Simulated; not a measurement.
Input (PBE0/STO-3G):

Input:
```yaml
crystal:
  periodic: [false, false, false]
  atoms:
    - {symbol: S, position_ang: [-0.92221320, 0.05614290, 0.47181313]}
    - {symbol: S, position_ang: [0.92278838, 0.05434478, -0.47089818]}
    - {symbol: H, position_ang: [-1.53509157, -0.87361723, -0.28708287]}
    - {symbol: H, position_ang: [1.52588870, -0.89418562, 0.27244361]}
basis:
  gaussian:
    orbitals: STO-3G
hamiltonian:
  xc: {name: PBE0}
```

End of the output:

```
WARN dft: RAYON_NUM_THREADS=1 ignored (pool sized by the plan → 1); use --threads N
Functional definition: PBE0
integrals: 0.01 GiB planned
218 factors; integrals over basis functions are off by at most 1.5e-5 eV
mean field: 0.06 GiB planned
mean field evaluation 1: about -21455.2995 eV, gradient 4.9e0 eV
mean field evaluation 2: about -21455.4270 eV, gradient 1.5e0 eV
mean field evaluation 4: about -21455.4381 eV, gradient 9.4e-3 eV
mean field evaluation 8: about -21455.4402 eV, gradient 8.9e-5 eV
mean field -21455.44024570 eV, -788.4728860098 hartree, gradient 8.9e-5 eV, S^2 0.000000; 0 other end points of the search recorded, 0 dependent functions left out
reference -21455.44025561 eV, -788.4728863738 hartree; 17, 17 occupied and 3, 3 virtual orbitals, 218 factors
Total energy: -21455.44025561 eV, -788.4728863738 hartree
```
